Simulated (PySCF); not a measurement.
PySCF input file for F5OSi2, SMILES F[Si](F)O[Si](F)(F)F, multiplicity 2, ωB97X/def2-TZVP. Coordinates come from a PBE0-D3(BJ)/def2-SVP optimisation. The isomer is the one that the SMILES or the coordinates give; other isomers of the formula were not compared. One conformer was computed; it need not be the lowest.

```python
import numpy as np
from pyscf import gto, scf, dft, lo
from pyscf.data import radii
from pyscf.prop.polarizability import uks as pol

mol = gto.M(
    atom='''
    F     2.33870525   -0.95090318    0.77327928
    Si    1.69644547   -0.36586288   -0.58296975
    F     2.60101317    0.88042508   -1.04799944
    O     0.20012805    0.22185549   -0.23060180
    Si   -1.35210523    0.12022282    0.20789742
    F    -1.59087110    0.87347215    1.58714173
    F    -1.78440928   -1.40323623    0.37689676
    F    -2.27797001    0.78514408   -0.90089307
    ''',
    basis='def2-TZVP',
    charge=0,
    spin=1,
    max_memory=1600,
    verbose=4,
)
mf = dft.UKS(mol, xc='wb97x').density_fit(auxbasis='def2-universal-jkfit')
mf.grids.level = 3
mf.conv_tol = 1e-10
mf.max_cycle = 100
mf.kernel()
fine, coarse = mf.grids, dft.Grids(mol).set(level=1).build(with_non0tab=True)
for _ in range(3):  # follow internal instabilities
    mf.grids = coarse
    mo, _, stable, _ = mf.stability(return_status=True, nroots=4)
    mf.grids = fine
    if stable:
        break
    mf.kernel(mf.make_rdm1(mo, mf.mo_occ))
mf.analyze()

# [left out here: the lines that compute and print the populations, bond orders, multipoles, ESP charges and polarizability]
```

It prints:

```
[...]
pop of  0 F 4py       0.00023 | 0.00022
pop of  0 F 4pz       0.00063 | 0.00056
pop of  0 F 3dxy      0.00040 | 0.00040
pop of  0 F 3dyz      0.00125 | 0.00120
pop of  0 F 3dz^2     0.00155 | 0.00146
pop of  0 F 3dxz      0.00136 | 0.00130
pop of  0 F 3dx2-y2    0.00034 | 0.00032
pop of  0 F 4dxy      0.00007 | 0.00007
pop of  0 F 4dyz      0.00021 | 0.00021
pop of  0 F 4dz^2     0.00030 | 0.00026
pop of  0 F 4dxz      0.00024 | 0.00024
pop of  0 F 4dx2-y2    0.00007 | 0.00005
pop of  0 F 4f-3      0.00000 | 0.00000
pop of  0 F 4f-2      0.00003 | 0.00003
pop of  0 F 4f-1      0.00004 | 0.00004
pop of  0 F 4f+0      0.00003 | 0.00003
pop of  0 F 4f+1      0.00005 | 0.00004
pop of  0 F 4f+2      0.00002 | 0.00002
pop of  0 F 4f+3      0.00000 | 0.00000
pop of  1 Si 1s        0.99999 | 0.99999
pop of  1 Si 2s        0.99985 | 0.99981
pop of  1 Si 3s        0.69987 | 0.29364
pop of  1 Si 4s        0.00829 | 0.00398
pop of  1 Si 5s        0.00044 | 0.00032
pop of  1 Si 2px       0.99994 | 0.99994
pop of  1 Si 2py       0.99994 | 0.99995
pop of  1 Si 2pz       0.99994 | 0.99995
pop of  1 Si 3px       0.20892 | 0.21336
pop of  1 Si 3py       0.35789 | 0.17511
pop of  1 Si 3pz       0.35954 | 0.17394
pop of  1 Si 4px       0.00513 | 0.00487
pop of  1 Si 4py       0.00585 | 0.00447
pop of  1 Si 4pz       0.00582 | 0.00439
pop of  1 Si 5px       0.00154 | 0.00150
pop of  1 Si 5py       0.00093 | 0.00095
pop of  1 Si 5pz       0.00088 | 0.00089
pop of  1 Si 6px       0.00012 | 0.00013
pop of  1 Si 6py       0.00008 | 0.00007
pop of  1 Si 6pz       0.00007 | 0.00006
pop of  1 Si 3dxy      0.00522 | 0.00539
pop of  1 Si 3dyz      0.01821 | 0.00468
pop of  1 Si 3dz^2     0.00674 | 0.00577
pop of  1 Si 3dxz      0.00656 | 0.00682
pop of  1 Si 3dx2-y2    0.00985 | 0.00683
pop of  1 Si 4dxy      0.00199 | 0.00201
pop of  1 Si 4dyz      0.00123 | 0.00130
pop of  1 Si 4dz^2     0.00136 | 0.00142
pop of  1 Si 4dxz      0.00165 | 0.00159
pop of  1 Si 4dx2-y2    0.00142 | 0.00137
pop of  1 Si 4f-3      0.00052 | 0.00052
pop of  1 Si 4f-2      0.00037 | 0.00039
pop of  1 Si 4f-1      0.00049 | 0.00050
pop of  1 Si 4f+0      0.00038 | 0.00042
pop of  1 Si 4f+1      0.00024 | 0.00023
pop of  1 Si 4f+2      0.00065 | 0.00066
pop of  1 Si 4f+3      0.00033 | 0.00033
pop of  2 F 1s        0.99998 | 0.99998
pop of  2 F 2s        0.92195 | 0.91845
pop of  2 F 3s        0.00098 | 0.00088
pop of  2 F 4s        0.00032 | 0.00022
pop of  2 F 5s        0.00004 | 0.00002
pop of  2 F 2px       0.94153 | 0.93662
pop of  2 F 2py       0.93599 | 0.88944
pop of  2 F 2pz       0.95731 | 0.95084
pop of  2 F 3px       0.00050 | 0.00055
pop of  2 F 3py       0.00097 | 0.00023
pop of  2 F 3pz       0.00149 | 0.00048
pop of  2 F 4px       0.00035 | 0.00032
pop of  2 F 4py       0.00054 | 0.00048
pop of  2 F 4pz       0.00019 | 0.00018
pop of  2 F 3dxy      0.00174 | 0.00164
pop of  2 F 3dyz      0.00093 | 0.00090
pop of  2 F 3dz^2     0.00068 | 0.00060
pop of  2 F 3dxz      0.00055 | 0.00054
pop of  2 F 3dx2-y2    0.00107 | 0.00105
pop of  2 F 4dxy      0.00033 | 0.00030
pop of  2 F 4dyz      0.00016 | 0.00016
pop of  2 F 4dz^2     0.00015 | 0.00010
pop of  2 F 4dxz      0.00010 | 0.00009
pop of  2 F 4dx2-y2    0.00018 | 0.00018
pop of  2 F 4f-3      0.00003 | 0.00003
pop of  2 F 4f-2      0.00004 | 0.00003
pop of  2 F 4f-1      0.00002 | 0.00002
pop of  2 F 4f+0      0.00002 | 0.00002
pop of  2 F 4f+1      0.00001 | 0.00001
pop of  2 F 4f+2      0.00001 | 0.00001
pop of  2 F 4f+3      0.00005 | 0.00004
pop of  3 O 1s        0.99998 | 0.99998
pop of  3 O 2s        0.80204 | 0.79192
pop of  3 O 3s        0.00102 | 0.00093
pop of  3 O 4s        0.00071 | 0.00055
pop of  3 O 5s        0.00009 | 0.00007
pop of  3 O 2px       0.80034 | 0.79425
pop of  3 O 2py       0.91548 | 0.88541
pop of  3 O 2pz       0.91089 | 0.89124
pop of  3 O 3px       0.00090 | 0.00070
pop of  3 O 3py       0.00241 | 0.00180
pop of  3 O 3pz       0.00248 | 0.00181
pop of  3 O 4px       0.00224 | 0.00209
pop of  3 O 4py       0.00057 | 0.00052
pop of  3 O 4pz       0.00054 | 0.00052
pop of  3 O 3dxy      0.00087 | 0.00084
pop of  3 O 3dyz      0.00041 | 0.00041
pop of  3 O 3dz^2     0.00056 | 0.00053
pop of  3 O 3dxz      0.00055 | 0.00052
pop of  3 O 3dx2-y2    0.00126 | 0.00128
pop of  3 O 4dxy      0.00018 | 0.00016
pop of  3 O 4dyz      0.00008 | 0.00008
pop of  3 O 4dz^2     0.00010 | 0.00009
pop of  3 O 4dxz      0.00015 | 0.00011
pop of  3 O 4dx2-y2    0.00018 | 0.00018
pop of  3 O 4f-3      0.00028 | 0.00025
pop of  3 O 4f-2      0.00007 | 0.00006
pop of  3 O 4f-1      0.00002 | 0.00002
pop of  3 O 4f+0      0.00013 | 0.00012
pop of  3 O 4f+1      0.00022 | 0.00022
pop of  3 O 4f+2      0.00021 | 0.00020
pop of  3 O 4f+3      0.00028 | 0.00028
pop of  4 Si 1s        0.99999 | 0.99999
pop of  4 Si 2s        0.99983 | 0.99983
pop of  4 Si 3s        0.30647 | 0.30385
pop of  4 Si 4s        0.00603 | 0.00594
pop of  4 Si 5s        0.00042 | 0.00042
pop of  4 Si 2px       0.99994 | 0.99994
pop of  4 Si 2py       0.99994 | 0.99994
pop of  4 Si 2pz       0.99994 | 0.99994
pop of  4 Si 3px       0.24279 | 0.23840
pop of  4 Si 3py       0.22262 | 0.22209
pop of  4 Si 3pz       0.22455 | 0.22532
pop of  4 Si 4px       0.00533 | 0.00532
pop of  4 Si 4py       0.00722 | 0.00716
pop of  4 Si 4pz       0.00715 | 0.00708
pop of  4 Si 5px       0.00185 | 0.00171
pop of  4 Si 5py       0.00164 | 0.00163
pop of  4 Si 5pz       0.00168 | 0.00168
pop of  4 Si 6px       0.00016 | 0.00016
pop of  4 Si 6py       0.00013 | 0.00013
pop of  4 Si 6pz       0.00013 | 0.00013
pop of  4 Si 3dxy      0.00790 | 0.00760
pop of  4 Si 3dyz      0.00753 | 0.00755
pop of  4 Si 3dz^2     0.00753 | 0.00744
pop of  4 Si 3dxz      0.00726 | 0.00729
pop of  4 Si 3dx2-y2    0.00663 | 0.00662
pop of  4 Si 4dxy      0.00245 | 0.00238
pop of  4 Si 4dyz      0.00268 | 0.00267
pop of  4 Si 4dz^2     0.00265 | 0.00264
pop of  4 Si 4dxz      0.00266 | 0.00264
pop of  4 Si 4dx2-y2    0.00280 | 0.00280
pop of  4 Si 4f-3      0.00081 | 0.00080
pop of  4 Si 4f-2      0.00040 | 0.00040
pop of  4 Si 4f-1      0.00037 | 0.00037
pop of  4 Si 4f+0      0.00104 | 0.00104
pop of  4 Si 4f+1      0.00074 | 0.00072
pop of  4 Si 4f+2      0.00120 | 0.00120
pop of  4 Si 4f+3      0.00056 | 0.00056
pop of  5 F 1s        0.99998 | 0.99998
pop of  5 F 2s        0.91662 | 0.91639
pop of  5 F 3s        0.00119 | 0.00114
pop of  5 F 4s        0.00025 | 0.00025
pop of  5 F 5s        0.00003 | 0.00003
pop of  5 F 2px       0.95917 | 0.95808
pop of  5 F 2py       0.94456 | 0.94456
pop of  5 F 2pz       0.90933 | 0.90836
pop of  5 F 3px       0.00071 | 0.00071
pop of  5 F 3py       0.00052 | 0.00053
pop of  5 F 3pz       0.00026 | 0.00025
pop of  5 F 4px       0.00016 | 0.00016
pop of  5 F 4py       0.00032 | 0.00031
pop of  5 F 4pz       0.00072 | 0.00071
pop of  5 F 3dxy      0.00033 | 0.00033
pop of  5 F 3dyz      0.00183 | 0.00182
pop of  5 F 3dz^2     0.00182 | 0.00181
pop of  5 F 3dxz      0.00099 | 0.00099
pop of  5 F 3dx2-y2    0.00035 | 0.00035
pop of  5 F 4dxy      0.00005 | 0.00005
pop of  5 F 4dyz      0.00032 | 0.00032
pop of  5 F 4dz^2     0.00032 | 0.00032
pop of  5 F 4dxz      0.00016 | 0.00016
pop of  5 F 4dx2-y2    0.00007 | 0.00007
pop of  5 F 4f-3      0.00000 | 0.00000
pop of  5 F 4f-2      0.00002 | 0.00002
pop of  5 F 4f-1      0.00007 | 0.00007
pop of  5 F 4f+0      0.00004 | 0.00004
pop of  5 F 4f+1      0.00003 | 0.00003
pop of  5 F 4f+2      0.00003 | 0.00003
pop of  5 F 4f+3      0.00000 | 0.00000
pop of  6 F 1s        0.99998 | 0.99998
pop of  6 F 2s        0.91713 | 0.91720
pop of  6 F 3s        0.00124 | 0.00123
pop of  6 F 4s        0.00024 | 0.00024
pop of  6 F 5s        0.00003 | 0.00003
pop of  6 F 2px       0.95598 | 0.95602
pop of  6 F 2py       0.89873 | 0.89882
pop of  6 F 2pz       0.95928 | 0.95935
pop of  6 F 3px       0.00067 | 0.00062
pop of  6 F 3py       0.00017 | 0.00017
pop of  6 F 3pz       0.00066 | 0.00066
pop of  6 F 4px       0.00020 | 0.00020
pop of  6 F 4py       0.00084 | 0.00084
pop of  6 F 4pz       0.00015 | 0.00015
pop of  6 F 3dxy      0.00140 | 0.00139
pop of  6 F 3dyz      0.00113 | 0.00113
pop of  6 F 3dz^2     0.00071 | 0.00071
pop of  6 F 3dxz      0.00013 | 0.00013
pop of  6 F 3dx2-y2    0.00184 | 0.00184
pop of  6 F 4dxy      0.00023 | 0.00023
pop of  6 F 4dyz      0.00019 | 0.00019
pop of  6 F 4dz^2     0.00013 | 0.00013
pop of  6 F 4dxz      0.00002 | 0.00002
pop of  6 F 4dx2-y2    0.00033 | 0.00033
pop of  6 F 4f-3      0.00005 | 0.00005
pop of  6 F 4f-2      0.00001 | 0.00001
pop of  6 F 4f-1      0.00004 | 0.00004
pop of  6 F 4f+0      0.00002 | 0.00002
pop of  6 F 4f+1      0.00000 | 0.00000
pop of  6 F 4f+2      0.00002 | 0.00002
pop of  6 F 4f+3      0.00005 | 0.00005
pop of  7 F 1s        0.99998 | 0.99998
pop of  7 F 2s        0.91650 | 0.91653
pop of  7 F 3s        0.00115 | 0.00116
pop of  7 F 4s        0.00025 | 0.00025
pop of  7 F 5s        0.00003 | 0.00003
pop of  7 F 2px       0.93787 | 0.93761
pop of  7 F 2py       0.94809 | 0.94808
pop of  7 F 2pz       0.92707 | 0.92699
pop of  7 F 3px       0.00056 | 0.00054
pop of  7 F 3py       0.00057 | 0.00055
pop of  7 F 3pz       0.00040 | 0.00040
pop of  7 F 4px       0.00040 | 0.00040
pop of  7 F 4py       0.00027 | 0.00027
pop of  7 F 4pz       0.00051 | 0.00051
pop of  7 F 3dxy      0.00085 | 0.00085
pop of  7 F 3dyz      0.00112 | 0.00112
pop of  7 F 3dz^2     0.00104 | 0.00104
pop of  7 F 3dxz      0.00162 | 0.00162
pop of  7 F 3dx2-y2    0.00065 | 0.00065
pop of  7 F 4dxy      0.00015 | 0.00015
pop of  7 F 4dyz      0.00020 | 0.00020
pop of  7 F 4dz^2     0.00017 | 0.00017
pop of  7 F 4dxz      0.00029 | 0.00029
pop of  7 F 4dx2-y2    0.00011 | 0.00011
pop of  7 F 4f-3      0.00001 | 0.00001
pop of  7 F 4f-2      0.00005 | 0.00005
pop of  7 F 4f-1      0.00002 | 0.00002
pop of  7 F 4f+0      0.00002 | 0.00002
pop of  7 F 4f+1      0.00004 | 0.00004
pop of  7 F 4f+2      0.00003 | 0.00003
pop of  7 F 4f+3      0.00001 | 0.00001
In total            41.00000 | 40.00000
 [note: PySCF takes these on meta-Lowdin orbitals]
 ** Mulliken atomic charges   ( Nelec_alpha | Nelec_beta ) **
charge of  0F =     -0.47538  (     4.76933      4.70606 )
charge of  1Si =      1.37018  (     6.71226      5.91755 )
charge of  2F =     -0.47265  (     4.76820      4.70445 )
charge of  3O =     -0.82241  (     4.44525      4.37715 )
charge of  4Si =      1.84161  (     6.08303      6.07537 )
charge of  5F =     -0.47813  (     4.74025      4.73788 )
charge of  6F =     -0.48344  (     4.74162      4.74182 )
charge of  7F =     -0.47977  (     4.74006      4.73972 )
Dipole moment(X, Y, Z, Debye):  0.21468, -0.70550, -0.96832
Mulliken charges [-0.2833  0.7346 -0.2793 -0.3032  0.9678 -0.276  -0.2827 -0.278 ] spin [ 4.630e-02  8.472e-01  4.600e-02  4.590e-02  1.270e-02  1.900e-03
 -3.000e-04  3.000e-04]
lowdin charges [ 0.0147 -0.0124  0.0184  0.0599 -0.2373  0.0548  0.049   0.0529] spin [ 6.42e-02  7.80e-01  6.43e-02  6.99e-02  1.90e-02  2.60e-03 -3.00e-04
  4.00e-04]
meta_lowdin charges [-0.4754  1.3702 -0.4727 -0.8224  1.8416 -0.4781 -0.4834 -0.4798] spin [ 6.330e-02  7.947e-01  6.370e-02  6.810e-02  7.700e-03  2.400e-03
 -2.000e-04  3.000e-04]
bond order F1-Si2: Mayer 1.141, Wiberg (Lowdin) 1.776
bond order Si2-F3: Mayer 1.150, Wiberg (Lowdin) 1.781
bond order Si2-O4: Mayer 1.109, Wiberg (Lowdin) 1.598
bond order Si2-Si5: Mayer 0.074, Wiberg (Lowdin) 0.210
bond order O4-Si5: Mayer 1.178, Wiberg (Lowdin) 1.583
bond order Si5-F6: Mayer 1.181, Wiberg (Lowdin) 1.749
bond order Si5-F7: Mayer 1.164, Wiberg (Lowdin) 1.738
bond order Si5-F8: Mayer 1.179, Wiberg (Lowdin) 1.746
dipole / D [ 0.2147 -0.7055 -0.9683] traceless quadrupole (Buckingham) / D A [[-3.1405 -2.0727 -2.0105]
 [-2.0727  1.1976  3.1261]
 [-2.0105  3.1261  1.943 ]]
ESP charges [-0.1756  0.4648 -0.1701 -0.3212  1.023  -0.2628 -0.2794 -0.2787]
Isotropic polarizability 44.79614615
Polarizability anisotropy 10.8506341367
 [note: both in bohr^3. PySCF forms this anisotropy from the diagonal elements alone (52.03, 41.00, 41.36); the off-diagonal ones (xy -1.68, xz -2.53, yz -1.77) are not zero in this frame, so the rotation-invariant anisotropy is larger]
```

The calculation finished and met its thresholds.

Cost: about 19 core-minutes (a rough figure).
